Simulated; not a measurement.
Reactions of CH9BOSi2, SMILES `BCO[SiH2][SiH3]`.

Computed with an electronic-structure code on PBE0-D4/def2-TZVP structures; ΔE is electronic, products minus reactants. CBS: MP2 limit from def2 TZ/QZ plus the TZ coupled-cluster correction, frozen cores. This one scheme is used for every species. DFT in def2-TZVPP. def2 core potentials past Kr. For In, Sn outer-core shells are correlated without core-valence functions, which leaves a few kJ/mol of doubt a bond. One conformer a species, not always the lowest. Close contacts that the SMILES don't draw, and that count in the energies: O···B 1.68 Å in `BCO`; In···O 2.46 Å in `[SiH3][SiH2]OC[S][InH2]`.

| reaction | CCSD(T)/CBS(def2) (kcal/mol) |
| --- | --- |
| `BCO[SiH2][SiH3]` → `[SiH3]BOC[SiH3]` | -6.0 |
| `BCO[SiH2][SiH3]` + `O=CO` → `O=CO[SiH3]` + `BCO[SiH3]` | -20.2 |
| `BCO[SiH2][SiH3]` + `NC(F)S` → `BNC(F)S` + `CO[SiH2][SiH3]` | -33.6 |
| `BCO[SiH2][SiH3]` + H₂ → `BCO[SiH3]` + SiH₄ | ? |
| `BCO[SiH2][SiH3]` + `BN` → `BN[SiH2][SiH3]` + `BCO` | ? |
| `BCO[SiH2][SiH3]` + `O=CO` → `O=CO[SiH2][SiH3]` + `BCO` | 0.2 |
| `BCO[SiH2][SiH3]` + `[SH][InH2]` → `[SiH3][SiH2]OC[S][InH2]` + BH₃ | 6.9 |
| `BCO[SiH2][SiH3]` + `N=CO` → `BN=CO` + `CO[SiH2][SiH3]` | ? |
| `BCO[SiH2][SiH3]` + `[OH][SnH3]` → `[SiH3][SiH2][O][SnH3]` + `BCO` | -5.6 |
| `BCO[SiH2][SiH3]` + `[AlH3]` → `BCO[SiH2][AlH2]` + SiH₄ | 0.8 |

(1) Fill in the missing values. (Estimate.)

Largest T1 diagnostic: 0.016, for `O=CO`.

Results:

(1) The program gave: `BCO[SiH2][SiH3]` + H₂ → `BCO[SiH3]` + SiH₄: -6.0 kcal/mol; `BCO[SiH2][SiH3]` + `BN` → `BN[SiH2][SiH3]` + `BCO`: +10.8 kcal/mol; `BCO[SiH2][SiH3]` + `N=CO` → `BN=CO` + `CO[SiH2][SiH3]`: -25.3 kcal/mol.

Wall times of runs on species here (2 to 15 atoms): PBE0-D4/def2-TZVPP single point (23 runs), 0.05 to 4.7 s each on 2 to 4 threads, plus one NVIDIA H100 GPU for one of the runs; PBE0-D4/def2-TZVP vibrational analysis (19 runs), 0.15 s to 3.8 min each on 2 to 4 threads, plus one NVIDIA H100 GPU for one of the runs. They ran on various AMD EPYC, Arm Neoverse and Intel Xeon processors (where recorded). Some hosts and some GPUs were shared with other jobs. The program was a development build.
